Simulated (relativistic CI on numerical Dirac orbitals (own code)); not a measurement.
One change at a time: Pa II

Base calculation: Dirac-Coulomb-Breit CI, orbitals from a KLI potential per configuration, model QED (radiative potential, 1s self-energy scaled to tabulated hydrogen-like ionisation energies), valence Slater integrals scaled by 0.85, P86 correlation energy added to each configuration.

CI space (outside the closed core [Rn]): 5f²7s², 5f²7s6d, 5f7s6d², 5f7s²6d, 5f²7s7p, 5f³7s, 5f²6d7p, 5f³6d, 5f⁴, 5f7s²7p, 5f²7s7d, 5f³7p, 5f²7s7f, 5f³7d, 5f7s²7d, 7s²6d7p, 5f²7s8s, 5f7s6d7d, 5f7s²8p, 7s²6d7f, 5f²7s7g, 7s²7p7d, 5f7s7p², 5f³6f, 5f²6d6f, 5f²6d², 5f6d³, 5f6d²7p, 7s²6d², 7s6d³, 7s6d²7p, 7s6d²7d, 5f7s6d7p, 5f6d7p², 7s6d7p², 5f6d7p7d, 5f²7p², 5f7p³, 5f²6d7d, 5f6d²7d, 7s²6f², 7s6d6f², 7s6f²7p, 7s6f²7d, 7s²7p², 7s7p³, 7s7p²7d, 7s²5g6d, 7s5g6d², 7s5g6d7p, 7s5g6d7d. Double excitations out of closed p, d and f shells are left out; levels of such configurations are missing from the list, as are those of other unlisted configurations, and high levels can miss mixing partners. These lack a partner that the ground configuration has and come out too high: 5f7s²7d, 5f7s²8p.

The lowest level and the first level of each name with at least 55 % of one term (blank where a level has no safe partner in the second run):

```tsv
Level	Base (cm⁻¹)	Shift (cm⁻¹)
5f²7s6d ⁵K5	0.0	0.0
5f²7s² ³H4	586.0	-1120.1
5f7s6d² ⁵H°3	735.4	-1828.6
5f²7s6d ⁵I4	1671.0	-113.9
5f²7s6d ⁵G2	2231.7	-45.6
5f²7s6d ⁵I5	2738.7	-57.9
5f²7s6d ⁵G3	3116.1	-12.3
5f²7s6d ⁵H3	3858.2	-20.5
5f²7s6d ³H4	4013.7	+44.4
5f²7s² ³F2	4123.8	-1229.7
5f²7s6d ⁵K7	4137.2	+86.3
5f7s6d² ⁵D°0	4669.3	-1844.0
5f7s6d² ⁵I°6	4750.6	-1642.6
5f6d³ ⁵I°4	5646.7	-523.1
```

For a near-neutral ion this model can misplace configurations by up to about 10,000 cm⁻¹ (more where the count of f electrons changes) and terms by 10 to 25 % of their spread. Rates follow the energies as ν³ (E1, M1) or ν⁵ (E2), so they and the lifetimes can be off by large factors. The fine structure of a lone outer electron comes out too small, for d and f at times inverted, and misplaced configurations move strength between like terms. 7 of the 16 excited levels that our extract of the measured tables holds in this range could be paired (the sources list more); they are missed by 870 cm⁻¹ on average and 1908 at most, and levels without a partner can miss by more. Some levels of the ground configuration have no partner and can miss by 10 % or more. The computed lowest level isn't the tabulated ground level, which NIST ASD gives as 5f2 7s2 3H4.

Q: One thing was changed in a second run, which moved the levels as shown. Which?
A. configuration mixing switched off
B. valence Slater integrals scaled by 0.75
C. Breit term removed
D. one mean potential for all configurations
E. QED terms removed
F. no correlation estimate

A: F. No correlation estimate. A correlation estimate moves all levels of a configuration together before mixing; mixed levels move by a weighted share.

LS names give the leading component of a level, which can be under half, so a name can repeat, a term be missing and a line seem to break the LS rules.

Cost: of two timed runs behind this, the shorter took 22 s of wall time and the longer 23 s, on one thread of Intel Xeon Platinum 8488C (Sapphire Rapids). The hosts were shared, so the times are rough.
